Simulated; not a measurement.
Coulomb parameter of the 6d shell of the bohrium ion Bh2+ in the model configuration [Rn] 5f14 6d4 7s1, as a second difference U = [E(n + 0.5) + E(n - 0.5) - 2 E(n)] / (0.5)^2 with all orbitals relaxed. "Bare": the charge of the atom changes with n. "Screened": the 7s shell takes up the change at fixed total charge, which measures U(6d,6d) + U(7s,7s) - 2 U(6d,7s). Method: scalar-relativistic Kohn-Sham, BLYP, spin-unpolarised, spherical densities, finite nucleus; Fermi nuclear charge, rms radius 5.97 fm (estimated from 0.836 A^(1/3) + 0.57 fm); computed with a radial shooting solver on a logarithmic mesh with Libxc functionals.

case	configuration	E - E(n) (eV)
start	[Rn] 5f14 6d4 7s1	0.000
bare +0.5	[Rn] 5f14 6d4.5 7s1	-9.493
bare -0.5	[Rn] 5f14 6d3.5 7s1	12.041
screened +0.5	[Rn] 5f14 6d4.5 7s0.5	0.698
screened -0.5	[Rn] 5f14 6d3.5 7s1.5	-0.587

U(bare) = 10.192 eV, U(screened by 7s) = 0.446 eV, against the Slater integral F0(6d,6d) = 12.453 eV with frozen orbitals.

Time and hardware: 5 timed runs behind this took 0.18 to 0.2 s of wall time each (median 0.19 s), on one thread (processor not recorded).
